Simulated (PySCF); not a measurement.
**Assignment exercise: C3H11O3PSi2**

Geometry:
| atom | x (Å) | y (Å) | z (Å) |
| --- | --- | --- | --- |
| C1 | -3.069 | -0.010 | -0.006 |
| C2 | -1.637 | 0.536 | 0.030 |
| C3 | -1.217 | 0.756 | 1.457 |
| O4 | -0.275 | 0.233 | 1.975 |
| O5 | -0.787 | -0.315 | -0.658 |
| Si6 | 0.717 | -0.822 | -0.323 |
| P7 | 1.190 | -1.633 | -2.349 |
| O8 | 1.702 | 0.437 | -0.073 |
| Si9 | 3.095 | 1.132 | 0.376 |
| H10 | -3.757 | 0.688 | 0.463 |
| H11 | -3.110 | -0.965 | 0.512 |
| H12 | -3.363 | -0.165 | -1.040 |
| H13 | -1.615 | 1.524 | -0.462 |
| H14 | -1.875 | 1.454 | 2.007 |
| H15 | 0.849 | -1.763 | 0.781 |
| H16 | 2.358 | -2.253 | -1.946 |
| H17 | 0.451 | -2.791 | -2.202 |
| H18 | 3.002 | 2.476 | -0.191 |
| H19 | 4.198 | 0.355 | -0.191 |
| H20 | 3.138 | 1.137 | 1.836 |

Non-relativistic, gas phase, single conformer, rapidly exchanging positions averaged. Shieldings: GIAO PBE0/pcSseg-1; geometry: GFN2-xTB; PySCF 2.14.0 with density-fitted response routines.

Scale: $^{13}$C (σref 186.93) and $^{1}$H (σref 31.72) vs TMS (reference shieldings calculated alike).

Question: Assign these signals to the numbered atoms. $^{13}$C{$^{1}$H} NMR (computed): δ 209.3 (CH), 79.9 (CH), 19.4 (CH3).

Answer: 
```tsv
δ (ppm)	atoms	environment	reason
209.3	C3	aldehyde carbonyl carbon	the double bond to the heteroatom, with no lone-pair donor beside it, deshields it most
79.9	C2	sp3 CH bonded to O, α to a carbonyl	deshielded by the electronegative neighbour
19.4	C1	methyl carbon	a saturated carbon with 1 carbon neighbour and no heteroatom attached
```

Question: Assign these signals to the numbered atoms. $^{1}$H NMR (400 MHz, computed): δ 9.79 (d, 1H), 6.48 (m, 1H), 5.04 (s, 3H), 4.84 (m, 1H), 1.44 (d, 3H), 0.78 (m, 2H).

Answer: 
| δ (ppm) | atoms | environment | reason |
| --- | --- | --- | --- |
| 9.79 | H14 | hydrogen on an aldehyde carbonyl carbon | the C=O anisotropy and electron withdrawal place aldehyde protons far downfield |
| 6.48 | H15 | hydrogen on a silicon bonded to 2 O, P | – |
| 5.04 | H18/H19/H20 | hydrogen on a silicon bonded to O | – |
| 4.84 | H13 | hydrogen on an sp3 CH bonded to O, α to a carbonyl | its carbon carries O, which withdraws density |
| 1.44 | H10/H11/H12 | hydrogen on a methyl carbon | – |
| 0.78 | H16/H17 | hydrogen on a phosphorus bonded to Si | – |

Splittings by $^{31}$P in the carbon and heteronuclear signals aren't shown, as no couplings were computed. Shifts are as computed. Against solution values, carbons near 30 ppm lie about +3 ppm off and those near 130 ppm about +5 ppm. Of 1211 compounds with measured shifts, 218 miss one by over three times the rms of a fit or turn the order of signals round; such compounds aren't used in these exercises. No couplings were computed; multiplicities are counted from neighbouring protons, with m where these are inequivalent, close in shift, in a saturated or five-membered ring or joined by F or P, and br s for small geminal =CH2 splittings.

The PBE0/pcSseg-1 NMR shielding run behind this (20 atoms in its input) needed 3.1 min of wall time on one thread of Intel Xeon at 2.5 GHz, with a peak memory of 1.1 GiB. The host was shared with other jobs.
